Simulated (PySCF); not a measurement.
These are PBE0-D3(BJ)/def2-TZVP // PBE0-D3(BJ)/def2-SVP (PySCF 2.14.0) values and carry that method's errors. Isolated molecules, 0 K electronic values unless said otherwise. One relaxed conformer stands for a flexible species; it need not be the lowest. Excitations are Tamm–Dancoff values on a coarser integration grid. The basis has no diffuse functions, so Rydberg states are missing or too high.

Reference species (SMILES): `Bc1cc2cccccc-2c1` (neutral, multiplicity 1).

```yaml
S1 excitation (TDA): 2.10 eV
T1 excitation (TDA): 1.58 eV
LUMO: -2.83 eV
HOMO: -5.92 eV
```

After one change: the S1 excitation (TDA) rises by 0.51 eV; the T1 excitation (TDA) increases by 0.40 eV; the LUMO rises by 0.33 eV; the HOMO falls by 0.17 eV.

### Question
Name the change that produced these shifts. The new species is one of these.
(A) `Bc1ccc2cccc-2cc1`
(B) `Bc1ccccc2cccc1-2`
(C) `Bc1ccc2cccccc1-2`
(D) `Bc1cccc2cccc-2c1`

### Answer
D, `Bc1cccc2cccc-2c1`
